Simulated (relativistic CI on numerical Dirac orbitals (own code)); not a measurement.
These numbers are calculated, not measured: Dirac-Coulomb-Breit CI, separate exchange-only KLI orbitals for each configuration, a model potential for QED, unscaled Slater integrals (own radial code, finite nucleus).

CI space (outside the closed core [Ar] 3d10): 4s²4p⁶4d¹⁰, 4s²4p⁶4d⁹4f, 4s²4p⁵4d¹⁰4f, 4s4p⁶4d¹⁰4f, 4s²4p⁶4d⁹5s, 4s²4p⁶4d⁹5p, 4s²4p⁶4d⁹5d, 4s²4p⁵4d¹⁰5s, 4s²4p⁶4d⁹5f, 4s²4p⁵4d¹⁰5p, 4s²4p⁶4d⁹5g, 4s²4p⁶4d⁹6s, 4s²4p⁵4d¹⁰5d, 4s4p⁶4d¹⁰5s, 4s²4p⁶4d⁹6p, 4s²4p⁵4d¹⁰5f, 4s²4p⁶4d⁹6d, 4p⁶4d¹⁰4f², 4p⁶4d⁹4f³, 4p⁵4d¹⁰4f³, 4p⁶4d⁹4f²5s, 4p⁶4d⁹4f²5p, 4p⁶4d⁹4f²5d. Double excitations out of closed p, d and f shells are left out; levels of such configurations are missing from the list, as are those of other unlisted configurations, and high levels can miss mixing partners. These lack a partner that the ground configuration has and come out too high: 4s²4p⁵4d¹⁰5s, 4s²4p⁶4d⁹5f, 4s²4p⁵4d¹⁰5p, 4s²4p⁶4d⁹5g, 4s²4p⁶4d⁹6s.

At this charge energies of transitions that change n are usually good to better than 1 %, and those within a shell (Δn = 0) to a few per cent.

Outline of the computed level scheme of Cf LIII. Lowest level of each configuration: 4s²4p⁶4d¹⁰ ¹S0 at 0.00 eV; 4s²4p⁶4d⁹4f ³P°0 at 307.85 eV; 4s²4p⁵4d¹⁰4f ³D1 at 680.42 eV; 4s²4p⁶4d⁹5s ³D3 at 903.80 eV; 4s²4p⁶4d⁹5p ³P°2 at 989.49 eV.

Some strong electric-dipole decays among the lowest 45 levels: 4s²4p⁶4d⁹5p ¹P°1 → 4s²4p⁶4d¹⁰ ¹S0 (1.1e+13 s⁻¹); 4s²4p⁵4d¹⁰4f ³G3 → 4s²4p⁶4d⁹4f ³H°4 (1.1e+13 s⁻¹); 4s²4p⁵4d¹⁰4f ³G4 → 4s²4p⁶4d⁹4f ³H°5 (1.1e+13 s⁻¹); 4s²4p⁶4d⁹4f ¹P°1 → 4s²4p⁶4d¹⁰ ¹S0 (1.0e+13 s⁻¹); 4s²4p⁶4d⁹5p ³D°1 → 4s²4p⁶4d¹⁰ ¹S0 (8.5e+12 s⁻¹); 4s²4p⁵4d¹⁰4f ³F2 → 4s²4p⁶4d⁹4f ³F°2 (6.6e+12 s⁻¹); 4s²4p⁵4d¹⁰4f ³D3 → 4s²4p⁶4d⁹4f ³F°3 (6.0e+12 s⁻¹); 4s²4p⁵4d¹⁰4f ³D3 → 4s²4p⁶4d⁹4f ³D°2 (5.6e+12 s⁻¹).

LS names give the leading component of a level, which can be under half, so a name can repeat, a term be missing and a line seem to break the LS rules.

The calculation behind this took 4.3 s (wall time) on one thread of Intel Xeon Platinum 8375C (Ice Lake). The host was shared, so the time is rough.
